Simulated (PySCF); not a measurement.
Isomers of C3H6Si. Isolated molecules, 0 K electronic values unless said otherwise. One relaxed conformer stands for each flexible species; it need not be the lowest. Strings in code marks are SMILES.

The numbers are results of PBE-D3(BJ)/def2-TZVP in PySCF, not measurements. Excitations are Tamm–Dancoff values on a coarser integration grid. The basis has no diffuse functions, so Rydberg states are missing or too high.

```csv
species,HOMO (eV),S1 excitation (TDA) (eV),dipole moment (D),HOMO–LUMO gap (eV),S1–T1 gap (TDA) (eV),S1 oscillator strength
`C=C[SiH]=C` (C–C–Si–C torsion 2°),-5.26,3.96,–,2.72,1.83,0.187
`C1(=C)[SiH2]C1`,-6.10,4.71,0.22,4.50,0.73,0.000
`C#CC[SiH3]`,-6.28,6.03,0.71,5.91,0.83,0.020
`C(#CC)[SiH3]`,-6.51,5.74,1.70,5.74,–,0.000
```
